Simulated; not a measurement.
Consider the ligand exchange at the Si–O bond: `[SiH3][O][Al]([SH])[SH]` + `CCSS` → `CCSS[SiH3]` + `[OH][Al]([SH])[SH]`.

Calculated with an electronic-structure code (gas phase, PBE0-D4/def2-TZVP geometries, no zero-point term in ΔE). CBS: MP2 limit from def2 TZ/QZ plus the TZ coupled-cluster correction, frozen cores. DFT in def2-TZVPP. B3LYP here is the variant with VWN-RPA as its local correlation; programs differ in this. One conformer a species, not always the lowest.

**Question.** Is it downhill or uphill in electronic energy at CCSD(T)/CBS, and by how much? (Estimate.)

**Answer.** Computed: Uphill: ΔE = +12.2 kcal/mol.

**Question.** What do these levels give: revPBE-D4, r2SCAN-D4, r2SCANh-D4, B2PLYP, r2SCAN, B3LYP, BHLYP, CAM-B3LYP, CCSD/def2-SVP, HF/def2-TZVPP, CCSD/def2-TZVPP, HF/def2-QZVPP? (Best estimate.)

**Answer.** The program gave: revPBE-D4 7.9, r2SCAN-D4 11.8, r2SCANh-D4 12.1, B2PLYP 13.9, r2SCAN 11.9, B3LYP 14.4, BHLYP 16.3, CAM-B3LYP 15.5, CCSD/def2-SVP 14.3, HF/def2-TZVPP 19.3, CCSD/def2-TZVPP 14.4, HF/def2-QZVPP 19.9 kcal/mol.

Largest T1 diagnostic among the species: 0.012.

From BLYP to BHLYP (50 % exact exchange), in def2-TZVPP and without D4, ΔE moves by +2.7 kcal/mol. The D4 term adds −1.4 kcal/mol with B3LYP and −0.7 kcal/mol with PBE0; it sums over pairs of atoms, weighted by their polarisabilities, and B3LYP, whose exchange is more repulsive, gets the larger term. At CCSD(T), def2-SVP lies +1.3 kcal/mol from the extrapolated value and def2-TZVPP +0.9 kcal/mol.

Wall-clock times of runs on species here (7 to 13 atoms): revPBE-D4/def2-TZVPP single point (4 runs), 2 to 7 s each; PBE0-D4/def2-TZVPP single point (4 runs), 3 to 12 s each; MP2/def2-QZVPP single point (4 runs), 13 to 70 s each; PBE0-D4/def2-TZVP vibrational analysis (4 runs), 75 s to 9.5 min each. They ran on 2 to 4 threads of Arm Neoverse V1 or Intel Xeon at 2.5 GHz (where recorded). Some hosts were shared with other jobs. The program was a development build.
